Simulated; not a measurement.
**Relative stability**

The two ends of one reaction step of C₂H₈AlN, singlet (PBE0-D4/def2-TZVP).

A:

```
12
angstrom
Al 0.1477 -0.1039 -0.0169
N 1.5942 -1.1171 -0.1847
C -1.6048 -0.9473 -0.2043
H -1.5384 -2.0240 -0.3819
C 0.3855 1.8012 0.3459
H 2.5426 -0.7866 -0.1086
H 1.5893 -2.1069 -0.3707
H -2.2154 -0.7974 0.6924
H -2.1669 -0.5101 -1.0364
H -0.0863 2.0858 1.2924
H 1.4378 2.0921 0.4023
H -0.0854 2.4143 -0.4297
```

B:

Al1  (-0.431, 0.179, -0.013)
N2  (1.038, -1.244, -0.120)
C3  (-1.946, -0.738, -0.335)
H4  (0.513, -2.091, -0.325)
C5  (0.480, 1.865, 0.390)
H6  (1.553, -1.393, 0.741)
H7  (1.715, -1.105, -0.862)
H8  (-2.946, -0.315, -0.362)
H9  (-1.954, -1.811, -0.532)
H10  (1.019, 1.830, 1.342)
H11  (1.203, 2.143, -0.384)
H12  (-0.245, 2.680, 0.460)
(Å)

Computed with an electronic-structure code (basis: def2-TZVPP); correlated methods freeze the cores. B3LYP uses VWN-RPA correlation.

Task: Which structure is lower at CCSD(T), and by how much? (To be estimated.)

Result: Computed: A, by 2.437 eV (electronic energy, against the other). By their contacts, A is C₂H₈AlN ([CH3][Al]([CH3])[NH2]) and B is C₂H₈AlN ([CH2][Al]([CH3])[NH3]).

All methods give the same order:

```json
{"method": "SPW92", "E(B) − E(A) (eV)": "2.300"}
{"method": "PBE-D4", "E(B) − E(A) (eV)": "2.334"}
{"method": "BLYP-D4", "E(B) − E(A) (eV)": "2.381"}
{"method": "r2SCAN-D4", "E(B) − E(A) (eV)": "2.450"}
{"method": "B97M-V", "E(B) − E(A) (eV)": "2.469"}
{"method": "PBE0-D4", "E(B) − E(A) (eV)": "2.450"}
{"method": "B3LYP-D4", "E(B) − E(A) (eV)": "2.476"}
{"method": "r2SCAN0-D4", "E(B) − E(A) (eV)": "2.520"}
{"method": "BHLYP-D4", "E(B) − E(A) (eV)": "2.598"}
{"method": "CAM-B3LYP-D4", "E(B) − E(A) (eV)": "2.565"}
{"method": "wB97X-V", "E(B) − E(A) (eV)": "2.575"}
{"method": "wB97M-V", "E(B) − E(A) (eV)": "2.499"}
{"method": "B2PLYP", "E(B) − E(A) (eV)": "2.484"}
{"method": "PBE-QIDH", "E(B) − E(A) (eV)": "2.519"}
{"method": "RPA on PBE", "E(B) − E(A) (eV)": "2.390"}
{"method": "HF", "E(B) − E(A) (eV)": "2.711"}
{"method": "MP2", "E(B) − E(A) (eV)": "2.488"}
{"method": "CCSD", "E(B) − E(A) (eV)": "2.505"}
{"method": "CCSD(T)", "E(B) − E(A) (eV)": "2.437"}
```

T1 diagnostic: at most 0.012.

Labels in which every atom is bracketed show which atoms are joined, not bond orders.

For scale, one of the runs: CCSD(T)/def2-TZVPP, 247 basis functions, launched by `dft run in.yaml --threads 4 --pin off --events-out ev --progress --plain --max-ram 9574MiB`. Hardware: 4 CPU threads of an Intel Xeon, shared host. Wall time 2.1 min; peak host memory 5 GiB.
